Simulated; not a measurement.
Basis sets compared for mer-Cr(CNMe)3(CO)3 (C9H9CrN3O3). Total charge 0; singlet. Geometry r2SCAN-D4/def2-SVP. The program on 2 threads of AMD EPYC 7R13 on a shared host and a share (18 GiB) of an NVIDIA H100 80GB HBM3; times are rough, and most runs start from earlier orbitals.

```xyz
25

C    -1.3840   -0.3424    1.4866
C    -2.6553   -0.2402    3.7362
C     0.3777   -0.6274   -1.9236
C     1.4717   -0.9073   -4.2501
C     0.8308    0.8018    0.3623
C     2.6066    2.5171    1.1325
C    -1.7824   -1.7163   -0.7765
C    -1.5485    0.9313   -0.8766
C     0.5715   -1.8711    0.4528
Cr   -0.5004   -0.4815   -0.2174
N    -1.9388   -0.2681    2.5298
N     0.9068   -0.7284   -2.9778
N     1.6428    1.5857    0.7153
O    -2.5788   -2.4832   -1.1240
O    -2.1940    1.8013   -1.2826
O     1.2316   -2.7270    0.8656
H    -3.5386   -0.8979    3.6797
H    -3.0010    0.7821    3.9615
H    -2.0242   -0.5822    4.5730
H     0.8313   -1.5538   -4.8730
H     2.4654   -1.3785   -4.1729
H     1.5887    0.0604   -4.7651
H     2.8083    2.4122    2.2111
H     2.2589    3.5460    0.9443
H     3.5539    2.3675    0.5889
```

Single mean-field runs in def2-TZVP are fitted with def2-universal-jkfit. The restricted singlet is unstable towards broken spin symmetry in Hartree–Fock (as tested in another run); at PBE-D4/def2-SVP, PBE-D4/def2-TZVP, PBE0-D4/def2-SVP, PBE0-D4/def2-TZVP this wasn't settled. No other spin state of charge 0 was run. Another isomer (singlet) lies 1.16 eV lower at PBE0-D4/def2-TZVP; other spin states weren't run for this one.

Binding counts from free atoms (C triplet, Cr septet, N quartet, O triplet, H doublet) in the same basis, without a counterpoise term.

| level | functions | energy (Eh) | HOMO (eV) | LUMO (eV) | binding per atom (eV) | wall time |
| --- | --- | --- | --- | --- | --- | --- |
| PBE-D4/def2-SVP | 286 | -1781.0976 | -4.04 | -0.55 | 5.07 | 4 s |
| PBE0-D4/def2-SVP | 286 | -1781.0494 | -5.03 | 0.36 | 4.80 | 7.5 s |

**Question.** Estimate the rows for PBE-D4/def2-TZVP (with forces), PBE0-D4/def2-TZVP.

**Answer.** 
```json
{"level": "PBE-D4/def2-TZVP (with forces)", "functions": "564", "energy (Eh)": "-1782.0747", "HOMO (eV)": "-4.25", "LUMO (eV)": "-0.83", "binding per atom (eV)": "5.00", "wall time": "6 s"}
{"level": "PBE0-D4/def2-TZVP", "functions": "564", "energy (Eh)": "-1782.0195", "HOMO (eV)": "-5.18", "LUMO (eV)": "0.13", "binding per atom (eV)": "4.73", "wall time": "9 s"}
```
